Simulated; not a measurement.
`[F][In]([Cl])[O][SiH3]` + H–F → `[F][In]([F])[Cl]` + silanol at 700 K and 1 bar (ligand exchange at the In–O bond).

Calculated with an electronic-structure code (gas phase, PBE0-D4/def2-TZVP geometries, no zero-point term in ΔE). CCSD(T)/CBS adds triple-zeta CCSD(T) − MP2 to the extrapolated MP2 energy (def2 sets, frozen cores). This one scheme is used for every species. def2 core potentials past Kr. For In outer-core shells are correlated without core-valence functions, which leaves a few kJ/mol of doubt a bond. One conformer a species, not always the lowest.

| species | CCSD(T)/CBS energy (Eh) | H − E (kJ/mol) | S (J/(mol·K)) |
| --- | --- | --- | --- |
| `[F][In]([Cl])[O][SiH3]` | -1115.57293 | 162.1 | 523.4 |
| H–F | -100.39570 | 45.2 | 198.5 |
| `[F][In]([F])[Cl]` | -849.27843 | 60.1 | 394.7 |
| `O[SiH3]` | -366.69042 | 144.6 | 321.7 |

H − E and S are ideal-gas, rigid-rotor, harmonic terms from PBE0-D4/def2-TZVP, for one conformer and one mirror image of each species. 1 Eh = 2625.50 kJ/mol, R = 8.31446 J/(mol·K).

**Question.** By hand: ΔE, ΔH, ΔS and ΔG.

**Answer.** ΔE = (-849.27843) + (-366.69042) − (-1115.57293) − (-100.39570) = -0.00022 Eh = -0.6 kJ/mol. Δ(H − E) = 60.1 + 144.6 − 162.1 − 45.2 = -2.6, so ΔH = -3.2 kJ/mol. ΔS = 394.7 + 321.7 − 523.4 − 198.5 = -5.5 J/(mol·K). ΔG = -3.2 − 700 × (-5.5)/1000 = 0.6 kJ/mol.

**Question.** By hand: the equilibrium constant, and the temperature at which ΔG would vanish if ΔH and ΔS stayed fixed.

**Answer.** log₁₀ K = −ΔG/(RT ln 10) = 0.0. ΔG = 0 at ΔH/ΔS = 582 K, though so small a ΔH makes that figure unsure.

TΔS isn't small against ΔH here. The sign of ΔG lies within the doubt. A doubt of 5 kJ/mol in ΔE shifts log₁₀ K by 0.4 here. Other conformers and mirror images would add mixing entropy, several J/(mol·K) or more a flexible species. Modes under 60 cm⁻¹, often nearly free rotors, make the harmonic entropy too high. These are equilibria of isolated gas molecules and say nothing of rates. Largest T1 diagnostic: 0.016 (customary marks: 0.02 for closed shells, 0.045 for open ones).

Wall times of runs on species here (2 to 8 atoms): PBE0-D4/def2-TZVP relaxation (4 runs), 0.76 to 54 s each; PBE0-D4/def2-TZVP vibrational analysis (4 runs), 1.2 s to 2.3 min each. They ran on 2 to 4 threads (processor not recorded). The program was a development build.
